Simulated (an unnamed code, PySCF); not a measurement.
In(H)(Cl)2(NH3) (Cl₂H₄InN), SMILES N.[Cl][InH][Cl] (of its parts, which are bonded in the computed structure), neutral, multiplicity 1. Atoms are numbered in the order given.

```xyz
8

In     0.5500     0.0791     0.0268
H      2.2331     0.4151     0.0332
Cl    -0.5169    -1.0338     1.8597
Cl    -1.0006     1.4456    -1.1836
N      0.0741    -1.7384    -1.3786
H     -0.4019    -2.4203    -0.7817
H      0.8262    -2.2111    -1.8829
H     -0.6038    -1.3809    -2.0572
```

Geometry optimised at B3LYP-D3(BJ)/def2-SVP. The structure was generated by enumeration; whether it is a known compound was not checked. The def2 effective core potentials stand for the cores of In; spin–orbit coupling is left out.

Two levels are set side by side: PBE-D3(BJ)/def2-SVP (unnamed code) and B3LYP-D3(BJ)/def2-SVP (unnamed code). Each level has its own optimised geometry; the coordinates shown are those of the second. Frequencies come from the Hessian of PySCF at each geometry. Differences are taken from unrounded values.

```csv
quantity,B3LYP-D3(BJ)
mean bond length (Å),1.703
bond In1–Cl3 (Å),2.395
bond In1–Cl4 (Å),2.395
bond In1–N5 (Å),2.346
bond In1–H2 (Å),1.716
bond N5–H6 (Å),1.024
bond N5–H7 (Å),1.021
bond N5–H8 (Å),1.024
highest harmonic wavenumber (cm⁻¹),3586
mean harmonic wavenumber (cm⁻¹),1129
zero-point energy (kcal/mol),29.04
```

Task: What does PBE-D3(BJ) give, and how far is it from B3LYP-D3(BJ)? (Estimate from the structure and the level; the computed values follow.)

Result: 
| quantity | PBE-D3(BJ) | PBE-D3(BJ) minus B3LYP-D3(BJ) |
|---|---|---|
| mean bond length (Å) | 1.709 | 0.006 |
| bond In1–Cl3 (Å) | 2.400 | 0.005 |
| bond In1–Cl4 (Å) | 2.400 | 0.005 |
| bond In1–N5 (Å) | 2.348 | 0.001 |
| bond In1–H2 (Å) | 1.723 | 0.007 |
| bond N5–H6 (Å) | 1.031 | 0.007 |
| bond N5–H7 (Å) | 1.028 | 0.007 |
| bond N5–H8 (Å) | 1.031 | 0.007 |
| highest harmonic wavenumber (cm⁻¹) | 3519 | -67 |
| mean harmonic wavenumber (cm⁻¹) | 1099 | -29 |
| zero-point energy (kcal/mol) | 28.29 | -0.75 |

Exact exchange shortens and stiffens bonds; PBE has none. Differences between two approximate levels are no errors against the true value.
